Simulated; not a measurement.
The gradient vanishes at this geometry of NbH4.

```xyz
5

Nb     0.0000     0.0000     0.7116
H      1.4906     0.0000    -0.1779
H      0.0000     1.4906    -0.1779
H     -1.4906     0.0000    -0.1779
H      0.0000    -1.4906    -0.1779
```
Charge 0, spin multiplicity 2.

Task: A frequency calculation with PBE0-D3(BJ)/def2-TZVP with def2 ECPs, unrestricted follows. What does it show?

Result: Saddle of order 2, 172i, 172i cm⁻¹. Modes (cm⁻¹): 172i, 172i, 636, 689, 777, 1803 (the lowest ones). The lowest imaginary mode moves mainly H2, H4, H3, H5. Stepping along it and relaxing lowers the energy by 13.9 kcal/mol: the bonds are kept, in a shape that is tetrahedral (that point against this one: sorted bond angles differing by up to 37°), and the point group is then D2d (minimum). The finite-difference Hessian keeps the D3 coordination weights fixed. At the final point <S²> = 0.76. Spin–orbit coupling is left out, which matters for heavy atoms. The multiplicity was held at 2; other spin states were not compared, and one may lie lower.
